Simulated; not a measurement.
The numbers below are computed, except where a source is named.
Species: V12+. Configuration: [Ne] 3s1. Code: a radial shooting solver on a logarithmic mesh with Libxc functionals. Model: non-relativistic Kohn-Sham, RPBE, spin-polarised, spherical densities, point nucleus; open shells are filled with parallel spins first.

Local quantities along the radius. ELF = 1/(1 + alpha^2) is the electron localisation function; alpha = (tau - tau_W)/tau_unif compares the Pauli kinetic energy density with that of the uniform gas (summed over spins); -r V(r) is the screened charge that the Kohn-Sham potential of spin up presents (atomic units).

r (bohr),ELF,alpha,-r V(r)
0.004781,1.000,0.01443,22.72
0.005348,1.000,0.01495,22.68
0.005981,1.000,0.01555,22.64
0.00669,1.000,0.01625,22.59
0.007543,1.000,0.01714,22.54
0.008437,1.000,0.01813,22.48
0.009437,1.000,0.01930,22.41
0.01056,1.000,0.02070,22.34
0.01181,1.000,0.02239,22.25
0.01321,0.999,0.02445,22.16
0.01477,0.999,0.02698,22.06
0.01652,0.999,0.03013,21.95
0.01848,0.999,0.03410,21.82
0.02067,0.998,0.03916,21.68
0.02312,0.998,0.04573,21.53
0.02586,0.997,0.05438,21.36
0.02892,0.996,0.06600,21.18
0.03235,0.993,0.08189,20.98
0.03618,0.989,0.1041,20.76
0.04047,0.982,0.1357,20.53
0.04527,0.968,0.1818,20.28
0.05063,0.941,0.2498,20.00
0.05664,0.890,0.3514,19.71
0.06335,0.799,0.5023,19.40
0.07085,0.659,0.7197,19.07
0.07989,0.484,1.033,18.69
0.08936,0.349,1.366,18.32
0.09995,0.272,1.636,17.92
0.1118,0.254,1.715,17.52
0.125,0.291,1.560,17.13
0.1399,0.385,1.264,16.74
0.1564,0.520,0.9613,16.35
0.175,0.656,0.7246,15.96
0.1957,0.759,0.5641,15.56
0.2189,0.823,0.4642,15.16
0.2448,0.857,0.4081,14.78
0.2739,0.871,0.3857,14.42
0.3063,0.865,0.3955,14.09
0.3426,0.833,0.4484,13.79
0.3832,0.749,0.5790,13.51
0.4286,0.569,0.8699,13.27
0.4794,0.322,1.452,13.08
0.5363,0.164,2.255,12.92
0.5998,0.138,2.503,12.79
0.6709,0.247,1.746,12.78
0.7504,0.562,0.8830,12.79
0.8461,0.876,0.3763,12.73
0.9464,0.972,0.1709,12.60
1.059,0.993,0.08124,12.46
1.184,0.998,0.04054,12.42
1.324,1.000,0.02110,12.54
1.481,1.000,0.01152,12.51
1.657,1.000,0.006629,12.37
1.853,1.000,0.004010,12.25
2.073,1.000,0.002541,12.15
2.318,1.000,0.001683,12.09

On this mesh the ELF has minima near r = 0.11, 0.60 bohr, which separate the shells, and maxima near 0.27 (0.87).

Run time: the calculation behind this took 0.09 s of wall time on one thread (processor not recorded).
